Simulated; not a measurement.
Consider the formal exchange of groups at a C–Al bond: `[CH3][Al]1[CH2]O[SiH2]1` + `BC(=C)C` → `C=C(C)BC` + `[CH2]1O[SiH2][AlH]1`.

Isolated molecules relaxed with PBE0-D4/def2-TZVP; ΔE leaves out vibrations. CCSD(T)/CBS is the MP2 limit (def2-TZVPP, def2-QZVPP) plus CCSD(T) − MP2 in def2-TZVPP, frozen cores. Functionals use def2-TZVPP. One conformer a species, not always the lowest.

```tsv
level	ΔE (kJ/mol)
r2SCAN-D4	-4.5
PBE	-3.9
PBE0	-4.8
CCSD(T)/def2-TZVPP	-3.6
HF/def2-QZVPP	-4.0
MP2/def2-QZVPP	-2.3
MP2/CBS(def2)	-2.2
CCSD/CBS(def2)	-3.9
```

(1) What does CCSD(T)/CBS give? (An estimate is asked.)

Largest T1 diagnostic among the species: 0.013.

Answers

(1) The program gave: -3.4 kJ/mol. The listed levels differ from it by -1.1, -0.5, -1.4, -0.2, -0.6, 1.1, 1.2, -0.5 kJ/mol.

CCSD(T)/CBS has its own doubt, a few kJ/mol and more with outer-core shells, so smaller differences from it don't rank the levels.

Wall-clock times of runs on species here: PBE0-D4/def2-TZVP vibrational analysis (2 runs), 2 to 2.7 min each. They ran on 2 threads of Arm Neoverse V1 or Arm Neoverse V2. Shared hosts; development build.
